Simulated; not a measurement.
Spin states of [Cl2GeH]+, started from a rough xTB geometry. Each multiplicity (1, 3) was relaxed separately from this start (or a copy with other small noise):

```xyz
4

Cl    -0.9649    -1.7412     0.0034
Ge     0.1787     0.0159     0.0008
Cl    -0.9011     1.7373     0.0087
H      1.6874    -0.0120    -0.0128
```

Charge 1. Energies are electronic, without zero-point terms. Only these multiplicities were tried. The multiplicity alone is fixed; the spatial state is the one that the search reached.

Problem. Which multiplicity is lowest with PBE/def2-TZVP (unrestricted), and by how much?

Solution. Singlet < triplet. The singlet lies lowest; the triplet follows 57.3 kcal/mol above it.

```csv
state,ΔE (kcal/mol),<S²>,point group,bonding,Hessian
singlet,0.0,0.00,C2v,same bonds,minimum
triplet,57.3,2.00,Cs,same bonds,minimum
```

- singlet: Bonds (Å): Cl1–Ge2 2.066, Ge2–Cl3 2.066, Ge2–H4 1.535; angles (°): Cl1–Ge2–Cl3 118.1, Cl1–Ge2–H4 121.0, Cl3–Ge2–H4 121.0.
- triplet: Bonds (Å): Cl1–Ge2 2.242, Ge2–Cl3 2.242, Ge2–H4 1.586; angles (°): Cl1–Ge2–Cl3 75.6, Cl1–Ge2–H4 109.3, Cl3–Ge2–H4 109.3.
